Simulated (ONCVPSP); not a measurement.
**Pseudopotential generation for hydrogen (H): ONCV, PW91, scalar-relativistic.**

ONCVPSP 4.0.1 was run on this input:

```
# ATOM AND REFERENCE CONFIGURATION
# atsym  z   nc   nv     iexc    psfile
  H 1.00    0    1  -109134      upf
#
#   n    l    f
    1    0    1.00
#
# PSEUDOPOTENTIAL AND OPTIMIZATION
# lmax
    1
#
#   l,   rc,      ep,       ncon, nbas, qcut
    0    0.75    0.00    4    8    9.00
    1    0.65    0.46    4    8   13.40
#
# LOCAL POTENTIAL
# lloc, lpopt,  rc(5),   dvloc0
    4    3    0.55    0.00
#
# VANDERBILT-KLEINMAN-BYLANDER PROJECTORs
# l, nproj, debl
    0    1    2.60
    1    3    3.10
#
# MODEL CORE CHARGE
# icmod, fcfact, rcfact
    0    0.00    0.00
#
# LOG DERIVATIVE ANALYSIS
# epsh1, epsh2, depsh
   -2.00    5.00    0.02
#
# OUTPUT GRID
# rlmax, drl
    6.00    0.01
#
# TEST CONFIGURATIONS
# ncnf
    1
# nvcnf
#   n    l    f
    1
    1    0    0.50
#
```

Command:

```bash
oncvpsp.x < H.dat > H.out
```

Resulting log (shortened: citation, most of the input echo, consistency checks and plot data are left out):

```
ONCVPSP  (Optimized Norm-Conservinng Vanderbilt PSeudopotential)
scalar-relativistic version 4.0.1

#   n    l    f        energy (Ha)
    1    0    1.00    -2.4053592E-01

Reference configufation results
  iterations    21
  all-electron total energy (Ha)   -4.60296608D-01

Begin loop to  construct optimized pseudo wave functions
and semi-local pseudopoentials for all angular momenta

Calculating optimized projector #   1

 for l=   0

    Fraction of norm inside rc  0.175279
    Optimizing pswf for qcut=   9.02 a_B^-1,  ecut=  40.66 Ha
    Residual kinetic energy error=  8.54D-05 Ha

    Energy error per electron        Cutoff
         Ha          eV             Ha
         0.01000     0.27211       10.72
         0.00100     0.02721       24.88
         0.00010     0.00272       39.55
         0.00001     0.00027      227.17

   Wellstate for l =  1  n =  2
     eigenvalue =   0.4600
     asymptotic potential =   0.9600
     half-point radius =  3.3820

   Wellstate for l =  1  n =  3
     eigenvalue =   3.5600
     asymptotic potential =   4.0600
     half-point radius =  2.0154

   Wellstate for l =  1  n =  4
     eigenvalue =   6.6600
     asymptotic potential =   7.1600
     half-point radius =  2.0650

Calculating optimized projector #   1

 for l=   1

    Fraction of norm inside rc  0.005030
    Optimizing pswf for qcut=  13.43 a_B^-1,  ecut=  90.18 Ha
    Residual kinetic energy error=  3.11D-08 Ha

    Energy error per electron        Cutoff
         Ha          eV             Ha
         0.01000     0.27211        2.30
         0.00100     0.02721        5.19
         0.00010     0.00272       13.91
         0.00001     0.00027       31.10

Calculating optimized projector #   2

 for l=   1

    Fraction of norm inside rc  0.037369
    Optimizing pswf for qcut=  13.43 a_B^-1,  ecut=  90.18 Ha
    Residual kinetic energy error=  4.20D-07 Ha

    Energy error per electron        Cutoff
         Ha          eV             Ha
         0.01000     0.27211        9.07
         0.00100     0.02721       14.18
         0.00010     0.00272       35.39
         0.00001     0.00027       58.93

Calculating optimized projector #   3

 for l=   1

    Fraction of norm inside rc  0.043316
    Optimizing pswf for qcut=  13.43 a_B^-1,  ecut=  90.18 Ha
    Residual kinetic energy error=  1.10D-06 Ha

    Energy error per electron        Cutoff
         Ha          eV             Ha
         0.01000     0.27211       13.54
         0.00100     0.02721       18.74
         0.00010     0.00272       43.99
         0.00001     0.00027       68.13

Construct Vanderbilt / Kleinmman-Bylander projectors

B matrix Hermiticity error, ll=   1
   1   2    7.1780E-06
   1   3   -2.2377E-05
   2   3    4.0576E-05

  Orthonormal projector coefficients -1.0117E+02 -1.7191E+00 -3.0079E-01

Pseudoatom total energy   -0.460219

Diagnostic tests using Vanderbilt-Kleinman-Bylander pseudopotentials
  1 or more projectors used as specified by nproj input data

   l    rcore       rmatch      e in        delta e   norm test  slope test

   0   0.7525286   0.7753770  -0.2405359  -0.0000031   0.9999978   0.9999914

   1   0.6518857   0.6716784   0.4600000  -0.0102485   1.0002114   1.0002114
   1   0.6518857   0.6716784   3.5600000  -0.0112498   1.0003005   1.0003005
   1   0.6518857   0.6716784   6.6600000  -0.0124019   1.0004298   1.0004298

 Testing for bound ghosts
   n   l    E NL Schr. Eq   E Basis Diag.   E Cutoff

   1   0       -0.240539        0.024698    328.94

 Testing for highly-localized positive-energy ghosts
       l    <radius>/rc     E Basis Diag.   E Cutoff

Test configuration 0

   n   l     f        eae           eps        diff
   1   0  1.0000   -0.24053592   -0.24053904   -3.12D-06

    Total energies and differences
      AE_ref= -4.60296608D-01  AE_tst= -4.60296608D-01  dif=  0.00D+00
      PS_ref= -4.60218964D-01  PS_tst= -4.60218964D-01  dif=  1.67D-16
      PSP excitation error= -1.67D-16

Test configuration 1

   n   l     f        eae           eps        diff
   1   0  0.5000   -0.46788006   -0.46782616    5.39D-05

    Total energies and differences
      AE_ref= -4.60296608D-01  AE_tst= -2.84326696D-01  dif=  1.76D-01
      PS_ref= -4.60218964D-01  PS_tst= -2.84257669D-01  dif=  1.76D-01
      PSP excitation error=  8.62D-06
```

The run took about 2.8 s on one core of a shared server CPU.
